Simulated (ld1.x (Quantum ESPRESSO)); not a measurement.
# Building the TM potential for cerium (PBE, scalar-relativistic).

ld1.x (Quantum ESPRESSO) 7.5 input, shortened:

```
&input
   title='Ce', zed=58., rel=1, dft='PBE', iswitch=3,
   config='[Xe] 4f1 5d1.5 6s1.5 6p0'
 /
 &inputp
   pseudotype=2, tm=.true., lloc=1,
   nlcc=.true., rcore=1.00
 /
3
5S  1  0   2.00   0.00  2.10  2.10  0.0
5D  3  2   1.50   0.00  3.05  3.05  0.0
5P  2  1   6.00   0.00  2.05  2.05  0.0
 &test
   configts(1)='5s2 5p6 5d1.5 6s1.5 6p0'
 /
```

Occupied shells without a wave of their own: 6s. They enter only through the test configuration that unscreens the potential, and ld1.x also counts them in the model core charge.

(1) Estimate the cutoffs (Ry, on a coarse ladder) from which the occupation-weighted sum of valence levels, in a spherical-Bessel basis at the reference potential, stays within 10 and 1 mRy of its value at 400 Ry.

(2) Does the potential have ghost states?

Results:

(1) 40 Ry and 55 Ry.

(2) No extra level below or beside the all-electron valence levels (s, d, p, f tested).

Its largest configuration-test error is -2284 meV (5s2 5p6 5d1 6s0 6p0), which is poor. 1 of 7 tests not solved or not reliable. Not counted: 5s2 5p6 5d0 6s2 6p1 (solver errors, printed error -1.5 eV).

ld1.x takes every shell without a wave as core, so the model core holds the 6s electrons as well and exchange and correlation see them twice. This cancels in the reference configuration, but the file is broken for other ones, and its errors say nothing about a proper core correction.

Run time: the run behind this took 1.8 s of wall time on one thread (processor not recorded).
